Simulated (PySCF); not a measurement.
[Sm(H2CO)2]2+ at several levels of theory

Computed with PySCF 2.14.0 (density fitting, no spin-orbit coupling) at the geometry relaxed with TPSS:

```xyz
9
[Sm(H2CO)2]2+ (singlet in the valence; each metal's 4f electrons, 6 of them, lie in its core potential, out of spins and levels)
Sm    0.0000    0.0000    0.0000
O     0.0000    0.0000    2.4343
C     0.0000    0.0000    3.6720
H     0.9552    0.0000    4.2375
H    -0.9552    0.0000    4.2375
O     0.0000    0.0000   -2.4343
C     0.0000    0.0000   -3.6720
H     0.9552    0.0000   -4.2375
H    -0.9552    0.0000   -4.2375
```

```
 level                                                              basis    state  HOMO (eV)  gap (eV)  charge on Sm1 (e)  population of f-type functions on Sm1 (polarisation alone where 4f lies in the core)  dipole about the centre of mass (D)  largest force component (eV/Å)
  TPSS      Sm lcecp-0-SVP with ECP52, O def2-SVP, C def2-SVP, H def2-SVP  singlet          –         –               1.53                                                                                  0.02                                 0.00                            0.00
    HF                                                           the same  singlet          –         –               1.70                                                                                  0.01                                 0.00                            2.60
r2SCAN                                                           the same  singlet          –         –               1.57                                                                                  0.02                                 0.00                            0.65
revPBE                                                           the same  singlet          –         –               1.50                                                                                  0.02                                 0.00                            0.22
  TPSS  Sm lcecp-0-TZVP with ECP52, O def2-TZVP, C def2-TZVP, H def2-TZVP  singlet          –         –               1.74                                                                                  0.03                                 0.00                            0.31
```

In the lcecp rows the 4f levels are missing from HOMO and gap, and the state counts the valence alone.

Charges are Mulliken's, which hang on the basis. The relaxation used the grid (50, 194), these runs (75, 302) or, all-electron (x2c bases, spin-free X2C Hamiltonian), (99, 590).

Q: What does BP86 with Sm lcecp-0-SVP with ECP52, O def2-SVP, C def2-SVP, H def2-SVP give here?

A: state singlet, charge on Sm1 (e) 1.51, population of f-type functions on Sm1 (polarisation alone where 4f lies in the core) 0.02, dipole about the centre of mass (D) 0.00, largest force component (eV/Å) 0.21. Time: 7.7 s on 2 threads of Arm Neoverse V1, with other jobs on the host, from an already converged density.

No frequency check is given that shows the relaxed geometry to be a minimum. An lcecp potential fixes the number of 4f electrons, so in runs with it no electron can move into or out of that shell.
